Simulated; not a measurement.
Results of a calculation; reference values are marked as such.
Ac IV, 86 electrons, occupied as [Rn] (the NIST ground configuration). Level of theory: Dirac Kohn-Sham, BLYP, spin-unpolarised, spherical densities, point nucleus (a radial shooting solver on a logarithmic mesh with Libxc functionals).

X-ray form factor f0, the Fourier transform of the density (f0(0) = 86):

sin(theta)/lambda (1/angstrom),f0 (electrons)
0.05,85.059
0.1,82.456
0.15,78.737
0.2,74.529
0.25,70.317
0.3,66.368
0.4,59.479
0.5,53.657
0.6,48.571
0.8,40.227
1,33.902
1.25,27.794
1.5,23.020
2,16.903

Time and hardware: the run behind this took 0.25 s (wall time) on one thread (processor not recorded).
